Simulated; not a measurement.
Two isomers of C7H12O2: A = `CC(=O)CC(=O)C(C)C`, B = `C=CC(=O)OCCCC`.

Isolated molecules relaxed with PBE0-D4/def2-TZVP; ΔE leaves out vibrations. CCSD(T)/CBS adds triple-zeta CCSD(T) − MP2 to the extrapolated MP2 energy (def2 sets, frozen cores). DFT in def2-TZVPP. B3LYP here is the variant with VWN-RPA as its local correlation; programs differ in this. One conformer a species, not always the lowest.

Problem. Which is lower in electronic energy at CCSD(T)/CBS, and by how much? (Estimate.)

Solution. The program gave: A, by 31.4 kJ/mol.

Problem. Give E(B) − E(A) in kJ/mol with B3LYP-D4, ωB97M-V, MP2/def2-TZVPP, B3LYP, B2PLYP, CCSD/def2-TZVPP, PBE-D4. (Best estimate.)

Solution. Computed: B3LYP-D4 30.3, ωB97M-V 33.7, MP2/def2-TZVPP 37.8, B3LYP 25.0, B2PLYP 29.4, CCSD/def2-TZVPP 31.9, PBE-D4 36.9. None reverses the order clearly.

Largest T1 diagnostic: 0.014.

In def2-TZVPP, CCSD(T) changes the Hartree–Fock value by +7.6 kJ/mol (the triples alone add +0.3 kJ/mol) and MP2 changes it by +13.2 kJ/mol. The D4 term adds +5.2 kJ/mol with B3LYP and +3.0 kJ/mol with PBE0; it sums over pairs of atoms, weighted by their polarisabilities, and B3LYP, whose exchange is more repulsive, gets the larger term.

Wall times of runs on species here (21 atoms): PBE0-D4/def2-TZVPP single point (2 runs), 2 to 4.8 s each; PBE0-D4/def2-TZVP relaxation (2 runs), 19 to 37 s each. They ran on one NVIDIA H100 GPU, with 4 to 5 threads of AMD EPYC 7R13. The hosts and some GPUs were shared with other jobs. The program was a development build.
